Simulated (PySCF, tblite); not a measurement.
Isomers of C7H16N2Si. Method: GFN2-xTB as coded in tblite; computed harmonic values from a numerical Hessian at the method's own geometry, unscaled. Against measured fundamentals such values can be off by several per cent, at times by over 20. Modes of hydrogen on silicon can be 10 to 20 % off. One conformer each.

Electronic energies: PBE0-D3(BJ)/def2-SVP at its own geometries (PySCF, gas phase).

```tsv
SMILES	electronic energy, lowest = 0 (kJ/mol)
C=CCN(/N=C\C)[SiH](C)C	246.7
C1CCC([SiH]2NCCN2)C1	0.0
CC(C)C1=NN([SiH3])C[C@@H]1C	176.8
```

How do GFN2-xTB zero-point energies change the relative energies?

```
                     SMILES  ZPE (kJ/mol)  of it from modes above 1550 cm⁻¹  electronic (kJ/mol)  with ZPE, lowest = 0 (kJ/mol)  lowest mode (cm⁻¹)  rings
       C1CCC([SiH]2NCCN2)C1         592.9                             284.6                  0.0                            0.0                  30      2
CC(C)C1=NN([SiH3])C[C@@H]1C         567.7                             283.8                176.8                          151.5                  25      1
     C=CCN(/N=C\C)[SiH](C)C         566.3                             306.4                246.7                          220.1                  29      0
```

The zero-point energies span 26.6 kJ/mol, from `C=CCN(/N=C\C)[SiH](C)C` to `C1CCC([SiH]2NCCN2)C1`. The order is unchanged.

And how do the electronic energies of GFN2-xTB itself compare?

`C1CCC([SiH]2NCCN2)C1` 0.0; `CC(C)C1=NN([SiH3])C[C@@H]1C` 63.2; `C=CCN(/N=C\C)[SiH](C)C` 280.6 kJ/mol, lowest = 0. Against the energies above, taken from the same isomer `C1CCC([SiH]2NCCN2)C1`, the largest difference is 113.6 kJ/mol. The two levels were optimised apart and needn't hold the same conformer.

What do entropy and thermal enthalpy add at 298.15 K and 1 bar (rigid rotor, harmonic oscillator, one conformer each)?

| SMILES | point group | symmetry number | S (J/(mol K)) | H − H(0) (kJ/mol) | ZPE + H − H(0) − TS (kJ/mol) |
| --- | --- | --- | --- | --- | --- |
| C1CCC([SiH]2NCCN2)C1 | C1 | 1 | 448.0 | 32.24 | 491.6 |
| CC(C)C1=NN([SiH3])C[C@@H]1C | C1 | 1 | 484.2 | 37.05 | 460.4 |
| C=CCN(/N=C\C)[SiH](C)C | C1 | 1 | 511.9 | 40.97 | 454.7 |

Wall times with 26 atoms in the input: PBE0-D3(BJ)/def2-SVP geometry optimisation in PySCF (3 runs), 7.3 to 11 min each. They ran on one thread of various Arm Neoverse processors. The times give a sense of scale. The hosts were shared with other jobs, which can slow a run.
